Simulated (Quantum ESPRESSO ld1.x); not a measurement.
The numbers below are computed, except where a source is named.
Q: The aim is neutral radon in [Rn]. What will ld1.x (Quantum ESPRESSO 7.5) do with this input?

```
 &input
    zed=-3.0,
    iswitch=1,
    rel=1,
    lsd=1,
    dft='SLA-VWN',
    config='[Rn]',
    verbosity='high',
    prefix='ld1',
    max_out_wfc=37,
    file_charge='ld1.rho',
 /
```

A: Refused. The program stops in ld1_readin with "wrong nuclear charge zed:  -3.00": zed must lie above 0 and at most 103.

Output (excerpt):

```
     Program LD1 v.7.5 starts

 %%%%%%%%%%%%%%%%%%%%%%%%%%%%%%%%%%%%%%%%%%%%%%%%%%%%%%%%%%%%%%%%%%%%%%%%%%%%%%
     Error in routine ld1_readin (1):
     wrong nuclear charge zed:  -3.00
 %%%%%%%%%%%%%%%%%%%%%%%%%%%%%%%%%%%%%%%%%%%%%%%%%%%%%%%%%%%%%%%%%%%%%%%%%%%%%%

     stopping ...
```

Run on one thread of a shared host, so times are rough (Intel(R) Xeon(R) Processor @ 2.60GHz): 0.5 s of CPU time, 0.53 s wall.
